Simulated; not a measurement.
Input (PBE/def2-TZVP):

Input:
```yaml
crystal:
  periodic: [false, false, false]
  atoms:
    - {symbol: Mn, position_ang: [-0.00000000, -0.00000000, -1.78229477]}
    - {symbol: I, position_ang: [0.00000000, 0.00000000, 0.84070508]}
basis:
  gaussian:
    orbitals: def2-TZVP
hamiltonian:
  xc: {name: PBE}
magnetization: {spin_polarized: true, initial_magnetization: 6}
relax: {f_tol: 0.003, max_steps: 100}
```

End of the output:

```
mean field evaluation 32: about -39415.5922 eV, gradient 5.3e-5 eV
mean field -39415.59224827 eV, -1448.4962982759 hartree, gradient 5.3e-5 eV, S^2 12.004458; 0 other end points of the search recorded, 0 dependent functions left out
the calculation of the forces begins
reference -39415.59228345 eV, -1448.4962995688 hartree; 28, 22 occupied and 67, 73 virtual orbitals, 809 factors
relax step   3: F+E_penalty+E_count = -39415.59224827 eV  Δ(F+E_penalty+E_count) = -3.063e-6 eV  max|allowed force component| = 4.519e-4 eV/Å  Δτ_max = 0.0005 Å  (21 SCF iters, accepted)
integrals: 0.03 GiB planned
809 factors; their error is unknown
mean field: 0.28 GiB planned
mean field -39415.59224827 eV, -1448.4962982759 hartree, gradient 5.3e-5 eV, S^2 12.004458; 1 other end points of the search recorded, 0 dependent functions left out
the calculation of the forces begins
reference -39415.59228345 eV, -1448.4962995688 hartree; 28, 22 occupied and 67, 73 virtual orbitals, 809 factors
Total energy: -39415.59228345 eV, -1448.4962995688 hartree
Atom 0 at     0.000000    -0.000000    -1.764936 Å, force    -0.000000    -0.000000     0.000452 eV/Å
Atom 1 at    -0.000000     0.000000     0.823347 Å, force     0.000000     0.000000    -0.000452 eV/Å
Dipole moment:    -0.000000    -0.000000    -0.515864 e Å
```
